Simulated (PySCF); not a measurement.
PySCF was given this input:
```python
from pyscf import gto, scf, dft

mol = gto.Mole()
mol.atom = '''
    P    -0.992848   -0.377627   -0.021645
    P     0.992848    0.377627    0.021645
    H    -1.625562    0.270206    1.043135
    H    -1.588321    0.294713   -1.092691
    H     1.588321   -0.294713    1.092691
    H     1.625562   -0.270206   -1.043135
'''
mol.basis = '6-31g*'
mol.charge = 1
mol.spin = 1
mol.verbose = 4
mol.build()

mf = dft.UKS(mol)
mf.xc = 'b3lyp'
mf.kernel()
```

Question: What does this run give for the Mulliken (on the basis functions themselves) charges in atom order, nuclear repulsion energy, HOMO energy, total energy, number of basis functions, <S^2>?

Answer: 
The Mulliken (on the basis functions themselves) charges in atom order is P1 0.21, P2 0.21, H3 0.14, H4 0.14, H5 0.14, H6 0.14, the nuclear repulsion energy is 91.1274 Eh and the HOMO energy is -13.26 eV. The total energy is -684.7716 Eh and the number of basis functions is 44. The <S^2> is 0.757.

These values belong to the state on which the SCF converged, which isn't shown to be the lowest.
